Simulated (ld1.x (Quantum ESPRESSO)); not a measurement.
**Logarithmic derivatives: Mo (Z = 42), ultrasoft**

```json
{
  "Element": "molybdenum",
  "Generator": "ld1.x (Quantum ESPRESSO) 7.5",
  "Type": "ultrasoft",
  "Functional": "PBE",
  "Relativity": "fully relativistic",
  "Frozen core": "[Kr]",
  "Valence charge": "6",
  "Reference configuration": "4d5 5s1 5p0",
  "Partial waves": "5s (bound): rcut 2.70, rcutus 2.85 bohr; 5s channel at 0.8 Ry: rcut 2.70, rcutus 2.85 bohr; 5p (bound, empty): rcut 2.85, rcutus 3.75 bohr; 5p channel at 1.4 Ry: rcut 2.85, rcutus 3.75 bohr; 4d (bound): rcut 2.10, rcutus 2.76 bohr; 4d channel at 3.05 Ry: rcut 2.10, rcutus 2.76 bohr",
  "Local potential": "all-electron potential smoothed inside 3.65 bohr (lloc = -2)",
  "Core correction": "none",
  "Augmentation charge": "PSQ, radius 2.00 bohr"
}
```

Open shells are filled in proportion to 2j + 1 (rel_dist='average').

The phase is arctan(r·u′/u) with u = r·R(r), unwrapped; energies in Ry, scanned from -2 to 5 Ry. A pole is an energy at which the radial function vanishes at the test radius. The pseudo phase is shifted by a multiple of π to meet the all-electron one at the reference energy, and phase errors are pseudo minus all-electron; the curves can meet again beyond the range given. Levels narrower than the energy grid can be missing from the lists of poles. Where the grid stepped over a known ghost or core level, its pole and its step of π were put in at the level’s energy.

Task: For each channel, where are the poles, and over which energies does the pseudopotential scatter like the atom?

Result:

```
channel  radius (bohr)  reference energy (Ry)  poles, all-electron      poles, pseudo  unbroken range about the reference energy with phases within 0.05 rad  phase error 1 Ry above the reference energy (rad)
      s           4.03                  -0.30           0.19, 3.51  -1.94, 0.19, 3.59                                                             above -1.9                                             +0.000
   p1/2           4.03                  -0.08           0.76, 4.21         0.76, 3.75                                                              below 2.1                                             -0.000
   p3/2           4.03                  -0.07           0.81, 4.31         0.81, 3.79                                                              below 2.2                                             -0.000
   d3/2           4.03                  -0.28          -0.21, 2.00        -0.21, 2.23                                                           -0.3 to -0.1                                             +0.877
   d5/2           4.03                  -0.27          -0.20, 2.02        -0.19, 2.24                                                            -0.3 to 0.0                                             +0.885
```

Note: ghost state, extra bound levels that the all-electron valence spectrum of the same l lacks: s at -26.4 eV. A true bound ghost makes a file unfit for plane-wave use.

Phases in the p3/2 channel:

```json
{"E (Ry)": "-2.00", "all-electron": "1.383", "pseudo": "1.382"}
{"E (Ry)": "-1.52", "all-electron": "1.350", "pseudo": "1.349"}
{"E (Ry)": "-1.04", "all-electron": "1.290", "pseudo": "1.290"}
{"E (Ry)": "-0.56", "all-electron": "1.140", "pseudo": "1.139"}
{"E (Ry)": "-0.08", "all-electron": "0.135", "pseudo": "0.135"}
{"E (Ry)": "0.40", "all-electron": "-1.374", "pseudo": "-1.375"}
{"E (Ry)": "0.88", "all-electron": "-1.590", "pseudo": "-1.590"}
{"E (Ry)": "1.36", "all-electron": "-1.709", "pseudo": "-1.709"}
{"E (Ry)": "1.84", "all-electron": "-1.898", "pseudo": "-1.900"}
{"E (Ry)": "2.32", "all-electron": "-3.003", "pseudo": "-3.125"}
{"E (Ry)": "2.80", "all-electron": "-4.386", "pseudo": "-4.435"}
{"E (Ry)": "3.28", "all-electron": "-4.583", "pseudo": "-4.620"}
{"E (Ry)": "3.76", "all-electron": "-4.659", "pseudo": "-4.707"}
{"E (Ry)": "4.24", "all-electron": "-4.707", "pseudo": "-4.798"}
{"E (Ry)": "4.72", "all-electron": "-4.746", "pseudo": "-5.144"}
```

Cost: the run behind this took 2.3 s of wall time on one thread (processor not recorded).
